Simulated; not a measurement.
Values are calculated unless marked as measured or tabulated.
Hs8+, 100 electrons, occupied as [Rn] 5f14. Code: a radial shooting solver on a logarithmic mesh with Libxc functionals. Model: scalar-relativistic Kohn-Sham, LB94 model potential, spin-polarised, spherical densities, finite nucleus; Fermi nuclear charge, rms radius 5.97 fm (estimated from 0.836 A^(1/3) + 0.57 fm).

Radial electron density D(r) = 4 pi r^2 rho(r):

r (bohr),D(r) (e/bohr)
0.001952,101.6
0.002254,113.5
0.002582,124.8
0.002982,136.4
0.003444,147.0
0.003977,156.0
0.004593,162.7
0.005305,166.6
0.006127,167.2
0.007075,164.5
0.008106,159.4
0.009362,152.5
0.01081,145.9
0.01249,141.9
0.01442,143.0
0.01665,151.0
0.01923,166.1
0.02221,186.0
0.02545,205.1
0.02939,219.8
0.03394,223.7
0.0392,214.9
0.04527,197.8
0.05228,181.7
0.06038,177.2
0.06973,188.5
0.07989,207.4
0.09226,221.2
0.1066,214.9
0.1231,188.8
0.1421,159.8
0.1641,148.3
0.1895,157.8
0.2189,169.8
0.2508,163.1
0.2896,132.4
0.3345,94.86
0.3863,71.17
0.4461,65.89
0.5152,67.48
0.595,64.17
0.6872,54.03
0.7873,42.37
0.9093,31.51
1.05,22.76
1.213,15.38
1.401,9.183
1.617,4.593
1.868,1.839
2.157,0.5640
2.472,0.1389
2.854,0.02223
3.297,0.002358
3.807,0.0001558

D(r) has 5 maxima, at r = 0.00584, 0.0329, 0.0953, 0.226, 0.519 bohr, and minima at 0.0131, 0.0585, 0.164, 0.439 bohr, inside which lie 1.79, 10.57, 30.42, 63.09 electrons.

Time and hardware: the calculation behind this needed 0.26 s of wall time on one thread (processor not recorded).
